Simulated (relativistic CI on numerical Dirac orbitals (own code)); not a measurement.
**Cf4+ (5f8) in a crystal field**

Calculated by Dirac-Coulomb-Breit CI, orbitals from a KLI potential per configuration, model QED, valence Slater integrals scaled by 0.85, one configuration in a parametric crystal field (own radial code).

Field parameters in Wybourne normalisation. The field is a parameter set, without covalency.

S and J are read from ⟨S²⟩ = S(S + 1) and ⟨J²⟩ = J(J + 1) of each level; they are not fictitious spins.

D3h, B20 = 3790, B40 = 620, B60 = -1250, B66 = 1880 cm⁻¹, the lowest 16 levels:

```
E (cm⁻¹)  Degeneracy     S     J
     0.0           1  2.71  5.99
     4.7           1  2.71  5.99
     511           2  2.72  5.99
     978           2  2.71  5.98
    1342           1  2.71  5.97
    1437           1  2.70  5.99
    1716           2  2.71  5.98
    1926           2  2.71  5.98
    1998           1  2.71  5.99
    5455           1  2.52  4.17
    5502           2  2.53  4.22
    5947           2  2.51  4.20
    5995           1  2.42  4.00
    6187           1  2.45  4.04
    6221           2  2.47  4.09
    6529           2  2.76  4.86
```

D4h, B20 = -4380, B40 = 1970, B44 = -4720, B60 = 1900, B64 = -2900 cm⁻¹, the lowest 10 levels:

| E (cm⁻¹) | Degeneracy | Irrep | S | J |
| --- | --- | --- | --- | --- |
| 0.0 | 1 | B1 | 2.73 | 5.99 |
| 25.9 | 2 | E | 2.72 | 5.99 |
| 59.8 | 1 | A1 | 2.72 | 5.98 |
| 625 | 1 | B2 | 2.69 | 5.95 |
| 643 | 2 | E | 2.69 | 5.95 |
| 700 | 1 | A2 | 2.72 | 5.93 |
| 854 | 1 | A1 | 2.69 | 5.89 |
| 1267 | 2 | E | 2.70 | 5.87 |
| 2579 | 1 | B2 | 2.70 | 5.96 |
| 2581 | 1 | B1 | 2.70 | 5.97 |

The next free-ion level lies 4887 cm⁻¹ above the lowest; the field splits the ground level into components whose J stays near 6 as long as their spread is small against that gap.

Levels of this model without a field, named by their leading LS term: ⁷F6 0, ⁷F4 4887, ⁷F5 5866, ⁷F3 8880, ⁷F2 9318, ⁷F1 11298, ⁷F0 11547, ³H6 17137 cm⁻¹.
